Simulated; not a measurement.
The nuclear charge of the radium ion Ra2+ is varied continuously with 86 electrons held in [Rn]. Calculated with a radial shooting solver on a logarithmic mesh with Libxc functionals: scalar-relativistic Kohn-Sham, PBE, spin-polarised, spherical densities, point nucleus. By the Hellmann-Feynman theorem dE/dZ = E(electron-nucleus)/Z, the electronic potential at the nucleus. The scalar-relativistic energy here is not variational (the density holds large components alone), so the two differ by a part that grows with Z.

Z,E (hartree),E(electron-nucleus)/Z (hartree),HOMO,e(HOMO) (eV),<r> HOMO (bohr)
87,-24258.4521,-700.492,6p,-17.415,2.236
87.1,-24329.3739,-701.797,6p,-18.474,2.216
87.2,-24400.4302,-703.103,6p,-19.548,2.197
87.3,-24471.6210,-704.411,6p,-20.638,2.178
87.4,-24542.9466,-705.720,6p,-21.741,2.160
87.5,-24614.4071,-707.030,6p,-22.860,2.142
87.6,-24686.0026,-708.342,6p,-23.992,2.125
87.7,-24757.7333,-709.655,6p,-25.138,2.108
87.8,-24829.5993,-710.969,6p,-26.298,2.092
87.9,-24901.6009,-712.284,6p,-27.472,2.076
88,-24973.7381,-713.602,6p,-28.659,2.060
88.1,-25046.0111,-714.920,6p,-29.860,2.045
88.2,-25118.4200,-716.240,6p,-31.074,2.030
88.3,-25190.9651,-717.561,6p,-32.300,2.016
88.4,-25263.6465,-718.884,6p,-33.540,2.001
88.5,-25336.4644,-720.208,6p,-34.792,1.987
88.6,-25409.4188,-721.534,6p,-36.058,1.974
88.7,-25482.5101,-722.861,6p,-37.335,1.960
88.8,-25555.7384,-724.190,6p,-38.625,1.947
88.9,-25629.1037,-725.521,6p,-39.928,1.935
89,-25702.6064,-726.852,6p,-41.243,1.922

The central difference of E at Z = 88 is -722.051 hartree, to compare with the third column; the second derivative is -13.6 hartree.

Timing: 21 timed runs behind this needed 0.31 to 0.33 s of wall time each (median 0.33 s), on one thread (processor not recorded).
